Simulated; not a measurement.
Species: Rn I. Configuration: [Rn]. Calculated with a radial shooting solver on a logarithmic mesh with Libxc functionals: Dirac Kohn-Sham, PBE, spin-unpolarised, spherical densities, point nucleus.

Normalised radial functions P(r) = r R(r) (large component), r in bohr:

r,5p3/2,6p3/2
0.001246,0.0033,0.0010
0.00145,0.0043,0.0014
0.001688,0.0057,0.0018
0.001965,0.0075,0.0024
0.002288,0.0099,0.0031
0.002663,0.0130,0.0041
0.003125,0.0172,0.0055
0.003638,0.0225,0.0071
0.004236,0.0292,0.0093
0.004931,0.0378,0.0120
0.00574,0.0486,0.0154
0.006683,0.0622,0.0198
0.00778,0.0790,0.0251
0.009057,0.0996,0.0316
0.01054,0.1241,0.0394
0.01227,0.1530,0.0485
0.01429,0.1859,0.0590
0.01664,0.2220,0.0704
0.01937,0.2597,0.0824
0.02255,0.2963,0.0940
0.02625,0.3274,0.1038
0.03056,0.3473,0.1101
0.03557,0.3489,0.1105
0.04141,0.3243,0.1026
0.04821,0.2661,0.0840
0.05612,0.1701,0.0534
0.06534,0.0376,0.0112
0.07667,-0.1296,-0.0419
0.08926,-0.2920,-0.0933
0.1039,-0.4243,-0.1349
0.121,-0.4876,-0.1541
0.1408,-0.4470,-0.1399
0.1639,-0.2860,-0.0873
0.1909,-0.0209,-0.0019
0.2222,0.2926,0.0977
0.2587,0.5668,0.1823
0.3011,0.7056,0.2203
0.3506,0.6394,0.1896
0.4081,0.3567,0.0883
0.4751,-0.0852,-0.0602
0.5531,-0.5753,-0.2124
0.6439,-0.9876,-0.3179
0.7496,-1.2249,-0.3360
0.8727,-1.2500,-0.2504
1.016,-1.0938,-0.0753
1.183,-0.8341,0.1502
1.377,-0.5573,0.3768
1.603,-0.3259,0.5609
1.881,-0.1593,0.6778
2.19,-0.0691,0.7065
2.549,-0.0253,0.6634
2.968,-0.0077,0.5689
3.455,-0.0019,0.4484
4.022,-0.0004,0.3255
4.682,-0.0001,0.2177
5.451,0.0000,0.1333
6.346,0.0000,0.0736
7.387,0.0000,0.0361
8.6,0.0000,0.0155

5p3/2: eigenvalue -118.86 eV, 3 radial nodes at r = 0.0679, 0.193, 0.463 bohr, <r> = 0.896 bohr, 90 % of the charge inside 1.28 bohr. 6p3/2: eigenvalue -6.788 eV, 4 radial nodes at r = 0.0677, 0.191, 0.448, 1.07 bohr, <r> = 2.60 bohr, 90 % of the charge inside 3.89 bohr.

The run behind this took 0.19 s (wall time) on one thread (processor not recorded).
